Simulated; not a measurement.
The same substitution along the group B, Al, Ga.

Gas-phase electronic energies from the program, PBE0-D4/def2-TZVP geometries. CCSD(T)/CBS adds triple-zeta CCSD(T) − MP2 to the extrapolated MP2 energy (def2 sets, frozen cores). This one scheme is used for every species. Functionals use def2-TZVPP. B3LYP here is the variant with VWN-RPA as its local correlation; programs differ in this. For Ga outer-core shells are correlated without core-valence functions, which leaves a few kJ/mol of doubt a bond. Scalar relativity is left out up to krypton. Each species was taken in one conformer, which may not be the lowest.

```csv
reaction,CCSD(T)/CBS(def2) (kJ/mol)
`N=CBO` + `NCS` → `N=CNCS` + `BO`,-11
`N=[CH][AlH][OH]` + `NCS` → `N=CNCS` + `[OH][AlH2]`,?
`N=[CH][GaH][OH]` + `NCS` → `N=CNCS` + `[OH][GaH2]`,-48
```

**Question.** Fill in the missing values. (Estimate.)

**Answer.** The calculation gave: `N=[CH][AlH][OH]` + `NCS` → `N=CNCS` + `[OH][AlH2]`: -38.0 kJ/mol.

Largest T1 diagnostic: 0.015, for `[OH][GaH2]`.

Wall times of runs on species here: PBE0-D4/def2-TZVP vibrational analysis (7 runs), 13 s to 2.2 min each. They ran on 2 threads of Arm Neoverse V1 or Arm Neoverse V2 (where recorded). Some shared hosts; development build.
